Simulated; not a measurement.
Reactions of `C[O][SnH]([F])[Cl]`.

Computed with an electronic-structure code on PBE0-D4/def2-TZVP structures; ΔE is electronic, products minus reactants. CBS: MP2 limit from def2 TZ/QZ plus the TZ coupled-cluster correction, frozen cores. This one scheme is used for every species, atoms too. DFT in def2-TZVPP. B3LYP here is the variant with VWN-RPA as its local correlation; programs differ in this. No spin–orbit coupling; open shells (•) take unrestricted orbitals. Spin–orbit coupling would lower the free atoms: a little for C, Cl, F, O; strongly for Sn. def2 core potentials past Kr. For Sn outer-core shells are correlated without core-valence functions, so the limit isn't a true one: a few kJ/mol of doubt a bond, and 10 to 20 or more in all where bonds break to atoms. One conformer a species, not always the lowest.

```json
{"reaction": "`C[O][SnH]([F])[Cl]` + CH₃NH₂ → `C[NH][SnH]([F])[Cl]` + CH₃OH", "B3LYP-D4 (kcal/mol)": "5.2", "CCSD/CBS(def2) (kcal/mol)": "4.7", "CCSD(T)/CBS(def2) (kcal/mol)": "4.7"}
{"reaction": "`C[O][SnH]([F])[Cl]` + CH₃SH → `C[O][SnH]([Cl])[S]C` + H–F", "B3LYP-D4 (kcal/mol)": "-1.1", "CCSD/CBS(def2) (kcal/mol)": "-1.8", "CCSD(T)/CBS(def2) (kcal/mol)": "-2.8"}
{"reaction": "`C[O][SnH]([F])[Cl]` → `[OH][SnH]([F])[CH2]Cl`", "B3LYP-D4 (kcal/mol)": "20.9", "CCSD/CBS(def2) (kcal/mol)": "19.8", "CCSD(T)/CBS(def2) (kcal/mol)": "19.1"}
{"reaction": "`C[O][SnH]([F])[Cl]` → Cl• + `C[O][SnH][F]`•", "B3LYP-D4 (kcal/mol)": "85.4", "CCSD/CBS(def2) (kcal/mol)": "92.9", "CCSD(T)/CBS(def2) (kcal/mol)": "95.1"}
{"reaction": "`C[O][SnH]([F])[Cl]` + H₂ → `C[O][SnH2][F]` + HCl", "B3LYP-D4 (kcal/mol)": "18.1", "CCSD/CBS(def2) (kcal/mol)": "17.7", "CCSD(T)/CBS(def2) (kcal/mol)": "18.7"}
{"reaction": "`C[O][SnH]([F])[Cl]` → C• + Cl• + F• + 4 H• + O• + Sn•", "B3LYP-D4 (kcal/mol)": "714.6", "CCSD/CBS(def2) (kcal/mol)": "714.0", "CCSD(T)/CBS(def2) (kcal/mol)": "727.7"}
{"reaction": "`C[O][SnH]([F])[Cl]` + `O[SiH3]` → `C[O][SnH]([Cl])[O][SiH3]` + H–F", "B3LYP-D4 (kcal/mol)": "3.6", "CCSD/CBS(def2) (kcal/mol)": "1.8", "CCSD(T)/CBS(def2) (kcal/mol)": "1.3"}
{"reaction": "`C[O][SnH]([F])[Cl]` → `C[O][Sn][F]` + HCl", "B3LYP-D4 (kcal/mol)": "3.4", "CCSD/CBS(def2) (kcal/mol)": "8.7", "CCSD(T)/CBS(def2) (kcal/mol)": "9.0"}
```

Largest T1 diagnostic: 0.019, for `C[O][SnH][F]`•.

Wall-clock times of runs on species here (2 to 13 atoms): PBE0-D4/def2-TZVPP single point (15 runs), 0.05 to 8 s each on 2 to 4 threads, plus one NVIDIA H100 GPU for 2 of the runs; B3LYP-D4/def2-TZVPP single point (15 runs), 0.1 to 11 s each on 2 to 4 threads, plus one NVIDIA H100 GPU for 2 of the runs; PBE0-D4/def2-TZVP relaxation (15 runs), 0.15 s to 3 min each on 2 to 4 threads, plus one NVIDIA H100 GPU for 2 of the runs; PBE0-D4/def2-TZVP vibrational analysis (13 runs), 0.15 s to 2.9 min each on 2 to 4 threads. They ran on various AMD EPYC, Arm Neoverse and Intel Xeon processors (where recorded). Some hosts and some GPUs were shared with other jobs. The program was a development build.
